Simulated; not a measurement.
Reactions of `[SiH3]B(Cl)Cl`.

Program: an electronic-structure code. Geometries: PBE0-D4/def2-TZVP. ΔE: electronic, gas phase. CBS: MP2 limit from def2 TZ/QZ plus the TZ coupled-cluster correction, frozen cores. This one scheme is used for every species. DFT in def2-TZVPP. For Ga, Ge outer-core shells are correlated without core-valence functions, which leaves a few kJ/mol of doubt a bond. Scalar relativity is left out up to krypton. Each species was taken in one conformer, which may not be the lowest.

| reaction | r2SCAN-D4 (kJ/mol) | PBE0-D4 (kJ/mol) | HF/CBS(def2) (kJ/mol) | CCSD/CBS(def2) (kJ/mol) |
| --- | --- | --- | --- | --- |
| `[SiH3]B(Cl)Cl` + `N=C(O)F` → `N=C(F)O[SiH3]` + `ClBCl` | -75 | -66 | -104 | -84 |
| `[SiH3]B(Cl)Cl` + `N=CF` → `F/C=N/[SiH3]` + `ClBCl` | -62 | -55 | -84 | -65 |
| `[SiH3]B(Cl)Cl` + `CC` → `CCB(Cl)Cl` + SiH₄ | -24 | -21 | -29 | -25 |
| `[SiH3]B(Cl)Cl` + `N[BH][GeH3]` → `N[B]([SiH3])[GeH3]` + `ClBCl` | -5 | -5 | -2 | -4 |
| `[SiH3]B(Cl)Cl` + `C#C[SiH](C)Cl` → `C#C[SiH]([SiH3])Cl` + `CB(Cl)Cl` | -21 | -24 | -20 | -18 |
| `[SiH3]B(Cl)Cl` + `B1CN1` → `[SiH3]N1BC1` + `ClBCl` | -83 | -76 | -112 | -90 |
| `[SiH3]B(Cl)Cl` + `FC(F)(F)COBCl` → `FC(F)(F)COB(Cl)Cl` + `[SiH3]BCl` | 17 | 17 | 16 | 17 |
| `[SiH3]B(Cl)Cl` + `C=C1CC1C` → `C=C1CC1[SiH3]` + `CB(Cl)Cl` | -71 | -66 | -72 | -70 |
| `[SiH3]B(Cl)Cl` + CH₃NH₂ → `CNB(Cl)Cl` + SiH₄ | -153 | -149 | -161 | -153 |
| `[SiH3]B(Cl)Cl` + `O=C=[N][Ga]([Cl])[Cl]` → `O=C=NB(Cl)Cl` + `[SiH3][Ga]([Cl])[Cl]` | -82 | -83 | -63 | -69 |

Problem. Give the CCSD(T)/CBS values in the same order. (Best estimate.)

Solution. The program gave: -81, -63, -25, -5, -17, -87, 18, -69, -152, -70 kJ/mol.

Largest T1 diagnostic: 0.015, for `O=C=NB(Cl)Cl`.

Wall-clock times of runs on species here (4 to 13 atoms): PBE0-D4/def2-TZVPP single point (26 runs), 0.45 to 12 s each on 2 to 4 threads, plus one NVIDIA H100 GPU for 2 of the runs; PBE0-D4/def2-TZVP vibrational analysis (22 runs), 9 s to 3.4 min each on 2 to 4 threads, plus one NVIDIA H100 GPU for 2 of the runs. They ran on various AMD EPYC, Arm Neoverse and Intel Xeon processors (where recorded). Some hosts and some GPUs were shared, and the program was a development build.
